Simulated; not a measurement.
Species: Fm11+. Configuration: [Hg] 5f7 6p2 (the NIST ground configuration).

All-electron calculation, Dirac Kohn-Sham, BLYP, spin-unpolarised, spherical densities, finite nucleus; open shells fill j = l - 1/2 first; Fermi nuclear charge, rms radius 5.89 fm (estimated from 0.836 A^(1/3) + 0.57 fm). Program: a radial shooting solver on a logarithmic mesh with Libxc functionals.

Energy parts (eV):
part                       energy
total                  -948320.31
kinetic                1220880.48
electron-nucleus      -2486705.55
Hartree                 332609.96
exchange-correlation    -15105.20

Orbitals (lengths in bohr, moments of r in powers of bohr; r(max) is where P^2 peaks; r(90%) holds 90 % of the orbital's charge):
orbital  occ.  eigenvalue (eV)  r(90%)    r(max)
1s1/2       2        -142336.0  0.0225  0.006922
2s1/2       2        -27616.85  0.0789   0.04254
2p1/2       2        -26757.97  0.0677   0.02951
2p3/2       4        -20910.59  0.0828   0.03955
3s1/2       2        -7290.510   0.192    0.1207
3p1/2       2        -6887.807   0.184    0.1110
3p3/2       4        -5511.334   0.212    0.1307
3d3/2       4        -4875.860   0.188   0.09982
3d5/2       6        -4611.364   0.196    0.1049
4s1/2       2        -2079.966   0.400    0.2676
4p1/2       2        -1891.794   0.400    0.2626
4p3/2       4        -1517.799   0.454    0.2998
4d3/2       4        -1220.207   0.456    0.2863
4d5/2       6        -1153.775   0.471    0.2966
4f5/2       6        -761.7577   0.463    0.2473
4f7/2       8        -743.2846   0.471    0.2517
5s1/2       2        -618.8123   0.796    0.5435
5p1/2       2        -540.5655   0.825    0.5540
5p3/2       4        -442.2717   0.935    0.6270
5d3/2       4        -326.5912    1.03    0.6614
5d5/2       6        -311.6155    1.06    0.6836
5f5/2       6        -179.9208    1.35    0.7793
5f7/2       1        -177.1666    1.37    0.7921
6s1/2       2        -224.9562    1.59     1.091
6p1/2       2        -197.3817    1.70     1.153
6p3/2       0        -173.9002    1.90     1.299

The highest occupied level is 5f7/2 at -177.17 eV. Summed over all electrons, <r^2> = 25.96 bohr^2, which gives a Langevin (diamagnetic) susceptibility term of -20.6 x 10^-6 cm^3/mol. The electron density at the nucleus is 1.218e+07 e/bohr^3.

Cost: the calculation behind this took 0.17 s of wall time on one thread (processor not recorded).
